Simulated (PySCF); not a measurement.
Ionisation energy of Fm⁸⁴⁺ by level of theory

Fm⁸⁴⁺ [Ne] 3s2 3p4 (3P) → Fm⁸⁵⁺ [Ne] 3s2 3p3 (4S), as a difference of total energies. Calculation: PySCF 2.14, in an uncontracted even-tempered set (16 s from 31 bohr⁻², ratio 2.5; 13 p from 40 bohr⁻², ratio 2.5; 4 d from 160 bohr⁻², ratio 2.7; 4 f from 240 bohr⁻², ratio 2.7); the spin-free X2C one-electron Hamiltonian (Gaussian nucleus). Correlated levels: outer shells: 1s2 frozen; virtual orbitals above 40 to 60 times the deepest correlated orbital energy dropped. The calculations carry no spin-orbit coupling.

```json
{"method": "UHF", "ionisation energy (eV)": "12653.4"}
{"method": "MP2 (outer shells)", "ionisation energy (eV)": "12654.8"}
{"method": "SCS-MP2 (outer shells)", "ionisation energy (eV)": "12654.9"}
{"method": "CCSD (outer shells)", "ionisation energy (eV)": "12654.9"}
{"method": "CCSD(T) (outer shells)", "ionisation energy (eV)": "12654.9"}
```

Spin-orbit coupling is strong in these open shells (close to jj coupling). The scalar numbers leave it out and a first-order estimate fails, so it can dominate the gap to the real levels.

The ground level that NIST lists for one species does not belong to the high-spin term computed here, so part of any gap is the choice of state.

Breit and QED terms and the two-electron picture change are absent.

For comparison: 12220 ± 200 eV (theoretical estimate listed by NIST; NIST Atomic Spectra Database, ionization energies).
